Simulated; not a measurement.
Geometry optimisation, UKS r2SCAN/6-31G.

The input (input.yaml):

```yaml
crystal:
  periodic: [false, false, false]
  atoms:
    - { symbol: C, position_ang: [-0.27479, 0.82331, -0.25188] }
    - { symbol: Al, position_ang: [0.45097, -0.99868, 0.40114] }
    - { symbol: O, position_ang: [1.65079, -1.36862, 1.38169] }
    - { symbol: F, position_ang: [-0.62312, -2.06845, -0.42598] }
    - { symbol: H, position_ang: [-1.13143, 0.77152, -0.9302] }
    - { symbol: H, position_ang: [-0.57788, 1.44894, 0.59475] }
    - { symbol: H, position_ang: [0.50546, 1.39197, -0.76952] }
total_charge: -1
magnetization:
  spin_polarized: true
basis:
  gaussian: { orbitals: "6-31G" }
hamiltonian:
  xc: r2scan
relax:
  f_tol: 0.02
  max_steps: 40
```

Run as:

```bash
$ dft run input.yaml --threads 1 --pin off --max-ram 2048MiB --backend cpu --events-out ev --progress --plain --runs-dir out
```

Q: Where does it end, and by what steps?

A: It converged. Limits of this set-up: no polarisation functions, an anion without diffuse functions. After 5 steps the energy has fallen by 0.244 eV; Al2 moved furthest, 0.08 Å.

| step | energy less start (eV) | largest force component (eV/Å) | accepted |
| --- | --- | --- | --- |
| 0 | 0.0000 | 3.136 | yes |
| 1 | -0.1844 | 1.406 | yes |
| 2 | -0.2409 | 0.208 | yes |
| 3 | -0.2437 | 0.072 | yes |
| 4 | -0.2440 | 0.054 | yes |
| 5 | -0.2442 | 0.010 | yes |

```xyz
7
Properties=species:S:1:pos:R:3
C -0.265 0.846 -0.243
Al 0.397 -0.952 0.357
O 1.662 -1.356 1.401
F -0.625 -2.135 -0.441
H -1.130 0.742 -0.914
H -0.564 1.463 0.617
H 0.526 1.393 -0.778
```

Whether the end is a true minimum wasn't checked by a vibrational analysis.

The run took 38 s on 1 thread of Arm Neoverse V1, with other jobs on the host, peak memory 0.2 GiB.
